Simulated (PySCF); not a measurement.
Two-component Hartree-Fock for Fm⁶⁹⁺ (fermium, charge +69)

Start: [Ar] 3d10 4s2 4p1; 4p3/2 filled at m_j = +3/2. Calculated with PySCF 2.14 in an uncontracted even-tempered set (15 s from 14 bohr⁻², ratio 2.8; 14 p from 18 bohr⁻², ratio 2.8; 8 d from 32 bohr⁻², ratio 2.8; 4 f from 72 bohr⁻², ratio 3): generalised Hartree-Fock with the X2C-1e Hamiltonian and a Gaussian nucleus; one run each with spin-orbit coupling (SO) screened by Boettger's factors, then bare. This is a chosen level, not necessarily the ground level.

```json
{"spinor shell": "1s1/2", "electrons": "2", "ε, screened SO (eV)": "-147430.9", "ε, bare SO (eV)": "-147424.2", "weight of nominal j (bare SO)": "1.000", "rms radius, bare SO (bohr)": "0.0134"}
{"spinor shell": "2s1/2", "electrons": "2", "ε, screened SO (eV)": "-32331.4", "ε, bare SO (eV)": "-32329.3", "weight of nominal j (bare SO)": "1.000", "rms radius, bare SO (bohr)": "0.0542"}
{"spinor shell": "2p1/2", "electrons": "2", "ε, screened SO (eV)": "-31417.8", "ε, bare SO (eV)": "-31546.3", "weight of nominal j (bare SO)": "1.000", "rms radius, bare SO (bohr)": "0.0448"}
{"spinor shell": "2p3/2", "electrons": "4", "ε, screened SO (eV)": "-25553.9", "ε, bare SO (eV)": "-25526.3", "weight of nominal j (bare SO)": "1.000", "rms radius, bare SO (bohr)": "0.0556"}
{"spinor shell": "3s1/2", "electrons": "2", "ε, screened SO (eV)": "-11596.9", "ε, bare SO (eV)": "-11596.4", "weight of nominal j (bare SO)": "1.000", "rms radius, bare SO (bohr)": "0.137"}
{"spinor shell": "3p1/2", "electrons": "2", "ε, screened SO (eV)": "-11194.7", "ε, bare SO (eV)": "-11225.5", "weight of nominal j (bare SO)": "1.000", "rms radius, bare SO (bohr)": "0.129"}
{"spinor shell": "3p3/2", "electrons": "4", "ε, screened SO (eV)": "-9740.8", "ε, bare SO (eV)": "-9733.8", "weight of nominal j (bare SO)": "1.000", "rms radius, bare SO (bohr)": "0.149"}
{"spinor shell": "3d3/2", "electrons": "4", "ε, screened SO (eV)": "-9157.1", "ε, bare SO (eV)": "-9177.3", "weight of nominal j (bare SO)": "1.000", "rms radius, bare SO (bohr)": "0.127"}
{"spinor shell": "4s1/2", "electrons": "2", "ε, screened SO (eV)": "-5645.8", "ε, bare SO (eV)": "-5645.7", "weight of nominal j (bare SO)": "1.000", "rms radius, bare SO (bohr)": "0.284"}
{"spinor shell": "4p3/2", "electrons": "1", "ε, screened SO (eV)": "-5005.3", "ε, bare SO (eV)": "-5002.8", "weight of nominal j (bare SO)": "1.000", "rms radius, bare SO (bohr)": "0.292"}
```

Where does 3d5/2 lie, and what is the 3d spin-orbit splitting (bare SO)?

At -8861.1 eV, 316.27 eV above 3d3/2.

```tsv
quantity	screened SO	bare SO
E (hartree)	-30431.78661	-30439.23887
M_J	3/2	3/2
⟨J²⟩	3.750	3.750
⟨L²⟩	2.243	2.257
⟨S²⟩	0.993	1.007
```

Each row is a mean over spinors that exchange with the open shell spreads, by up to 19.520 eV (4s1/2).

Breit and QED terms are absent; they matter most for the inner s and p1/2 levels.

Densities and radii are taken from the X2C orbitals without a picture-change correction, which distorts them close to the nucleus.
